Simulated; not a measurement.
One change: `CCc1ccccc1` becomes `FCc1ccccc1`.

PBE0-D4/def2-TZVP geometries, multiplicity 1. Each molecule was computed in one conformer, which needn't be the lowest.

```tsv
property	`CCc1ccccc1`
HOMO energy (PBE0/def2-TZVPP) / eV	-6.96
HOMO–LUMO gap (PBE/def2-TZVPP) / eV	4.95
size of the dipole moment (PBE/def2-TZVPP) / D	0.39
HOMO–LUMO gap (B3LYP/def2-TZVPP) / eV	6.42
LUMO energy (B3LYP/def2-TZVPP) / eV	-0.32
LUMO energy (ωB97M-V/def2-TZVPP) / eV	1.87
```

**Question.** What does the change do to each property? (Estimate.)

**Answer.** Computed: 
```csv
property,`FCc1ccccc1`,shift
HOMO energy (PBE0/def2-TZVPP) / eV,-7.19,-0.23
HOMO–LUMO gap (PBE/def2-TZVPP) / eV,4.90,-0.05
size of the dipole moment (PBE/def2-TZVPP) / D,1.44,1.05
HOMO–LUMO gap (B3LYP/def2-TZVPP) / eV,6.39,-0.03
LUMO energy (B3LYP/def2-TZVPP) / eV,-0.59,-0.27
LUMO energy (ωB97M-V/def2-TZVPP) / eV,1.61,-0.26
```

Dipoles are sizes alone; their direction can turn.

B3LYP here is the variant with VWN-RPA as its local correlation; programs differ in this.

Positive LUMOs are unbound, so they and the gaps depend on the basis.

Wall-clock time of a run on species here: PBE0-D4/def2-TZVP vibrational analysis, 10 min. It ran on 4 threads of Arm Neoverse V1. Shared host; development build.
